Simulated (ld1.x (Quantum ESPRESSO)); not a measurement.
Logarithmic derivatives: nickel, TM

- Element: Ni (Z = 28)
- Generator: ld1.x (Quantum ESPRESSO) 7.5
- Type: norm-conserving Troullier–Martins (Kleinman–Bylander form)
- Functional: LDA (PZ)
- Relativity: scalar-relativistic
- Frozen core: [Ne]
- Valence charge: 18
- Reference configuration: 3s2 3p6 3d8 4s1.5 4p0 (charge +0.5)
- Partial waves: 3s (bound): rc 0.80 bohr; 3p (bound): rc 0.85 bohr; 3d (bound): rc 0.70 bohr
- Local potential: all-electron potential smoothed inside 0.60 bohr (lloc = -1)
- Core correction: none

Occupied shells without a wave of their own: 4s. They enter only through the test configuration that unscreens the potential.

The phase is arctan(r·u′/u) with u = r·R(r), unwrapped; energies in Ry, scanned from -10 to 5 Ry. A pole is an energy at which the radial function vanishes at the test radius. The pseudo phase is shifted by a multiple of π to meet the all-electron one at the reference energy, and phase errors are pseudo minus all-electron; the curves can meet again beyond the range given. Levels narrower than the energy grid can be missing from the lists of poles.

For each channel, where are the poles, and over which energies does the pseudopotential scatter like the atom?

| channel | radius (bohr) | reference energy (Ry) | poles, all-electron | poles, pseudo | unbroken range about the reference energy with phases within 0.05 rad | phase error 1 Ry above the reference energy (rad) |
| --- | --- | --- | --- | --- | --- | --- |
| s | 0.95 | -8.44 | -1.70 | -2.24 | below 0.8 | -0.001 |
| p | 0.95 | -5.56 | 1.25 | 1.12 | the whole range | -0.000 |
| d | 0.95 | -0.99 | 4.81 | 4.84 | the whole range | +0.000 |

The potential misses its own reference levels by up to 0.5 eV.

Phases in the d channel:

```tsv
E (Ry)	all-electron	pseudo
-10.00	1.188	1.188
-9.76	1.181	1.181
-9.52	1.174	1.174
-9.28	1.167	1.167
-9.04	1.159	1.159
-8.80	1.150	1.151
-8.56	1.142	1.142
-8.32	1.132	1.133
-8.08	1.122	1.123
-7.84	1.112	1.112
-7.60	1.101	1.101
-7.36	1.088	1.089
-7.12	1.075	1.076
-6.88	1.061	1.062
-6.64	1.046	1.046
-6.40	1.030	1.030
-6.16	1.012	1.012
-5.92	0.992	0.992
-5.68	0.971	0.971
-5.44	0.947	0.947
-5.20	0.921	0.921
-4.96	0.891	0.892
-4.72	0.859	0.859
-4.48	0.822	0.823
-4.24	0.781	0.781
-4.00	0.735	0.735
-3.76	0.681	0.682
-3.52	0.621	0.621
-3.28	0.551	0.551
-3.04	0.471	0.472
-2.80	0.380	0.381
-2.56	0.277	0.277
-2.32	0.162	0.162
-2.08	0.035	0.035
-1.84	-0.100	-0.100
-1.60	-0.240	-0.239
-1.36	-0.378	-0.378
-1.12	-0.510	-0.510
-0.88	-0.634	-0.633
-0.64	-0.745	-0.745
-0.40	-0.844	-0.844
-0.16	-0.931	-0.931
0.08	-1.007	-1.007
0.32	-1.074	-1.073
0.56	-1.132	-1.131
0.80	-1.183	-1.183
1.04	-1.228	-1.228
1.28	-1.268	-1.268
1.52	-1.304	-1.303
1.76	-1.336	-1.335
2.00	-1.365	-1.364
2.24	-1.391	-1.390
2.48	-1.415	-1.414
2.72	-1.436	-1.435
2.96	-1.456	-1.455
3.20	-1.475	-1.474
3.44	-1.492	-1.491
3.68	-1.508	-1.506
3.92	-1.523	-1.521
4.16	-1.537	-1.535
4.40	-1.550	-1.548
4.64	-1.562	-1.561
4.88	-1.574	-1.573
```

The run behind this needed 2.3 s on one thread (processor not recorded).
